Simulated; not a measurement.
All-electron atom: Ra II in [Rn] 7s1. All-electron calculation, scalar-relativistic Kohn-Sham, PBEsol, spin-polarised, spherical densities, point nucleus; open shells are filled with parallel spins first (spin-orbit coupling, left out, can overturn this in heavy ions). Program: a radial shooting solver on a logarithmic mesh with Libxc functionals.

Local quantities along the radius. ELF = 1/(1 + alpha^2) is the electron localisation function; alpha = (tau - tau_W)/tau_unif compares the Pauli kinetic energy density with that of the uniform gas (summed over spins); s = |grad rho|/(2 (3 pi^2)^(1/3) rho^(4/3)) is the reduced gradient; r v_xc is r times the local exchange-correlation potential of spin up (hartree bohr). tau is taken from the large components.

r (bohr),ELF,alpha,s,r v_xc
0.000919,1.000,0.02075,0.9762,-0.1334
0.001266,0.999,0.02363,0.8358,-0.1588
0.001743,0.999,0.02814,0.7376,-0.1924
0.0024,0.999,0.03548,0.6740,-0.2345
0.003305,0.998,0.04824,0.6404,-0.2847
0.004552,0.995,0.07232,0.6347,-0.3412
0.006268,0.985,0.1228,0.6562,-0.3995
0.008632,0.945,0.2412,0.7008,-0.4525
0.01189,0.776,0.5368,0.7406,-0.4922
0.01637,0.443,1.122,0.6739,-0.5198
0.02254,0.345,1.378,0.4245,-0.5736
0.03105,0.574,0.8615,0.2805,-0.7082
0.04275,0.743,0.5884,0.3585,-0.8440
0.05888,0.583,0.8450,0.4735,-0.8973
0.08108,0.350,1.362,0.3267,-0.9262
0.1108,0.605,0.8087,0.2162,-1.124
0.1525,0.665,0.7096,0.4105,-1.227
0.2101,0.301,1.525,0.3551,-1.144
0.2893,0.616,0.7897,0.1754,-1.394
0.3984,0.665,0.7103,0.4393,-1.461
0.5487,0.320,1.458,0.5016,-1.235
0.7556,0.607,0.8046,0.3583,-1.308
1.041,0.535,0.9314,0.6029,-1.233
1.433,0.383,1.269,0.5866,-1.092
1.973,0.681,0.6846,0.6897,-1.065
2.718,0.500,0.9995,1.196,-0.8962
3.742,0.301,1.525,1.526,-0.7334
5.154,0.840,0.4365,2.185,-0.5920
7.097,0.988,0.1094,5.316,-0.4014
9.774,0.999,0.03613,19.55,-0.2427

On this mesh the ELF has minima near r = 0.023, 0.081, 0.21, 0.55, 1.4, 3.7 bohr, which separate the shells, and maxima near 0.043 (0.74), 0.13 (0.70), 0.34 (0.72), 0.89 (0.65), 2.0 (0.68).

Self-consistent cycle (total energy in hartree, residual of the potential): 1: -24960.61424, 1e+01; 2: -24967.20169, 7e+00; 3: -24968.04473, 9e-01; 4: -24967.79775, 1e-01; 5: -24967.80637, 7e-02; 6: -24967.81154, 2e-02; 7: -24967.81167, 2e-03; 8: -24967.81167, 4e-04; 9: -24967.81167, 4e-05; 10: -24967.81167, 2e-05; 11: -24967.81167, 9e-07; 12: -24967.81167, 2e-07; 13: -24967.81167, 2e-08.

Timing: the run behind this took 0.44 s of wall time on one thread of Arm Neoverse N1. The host was shared with other jobs, which can slow a run.
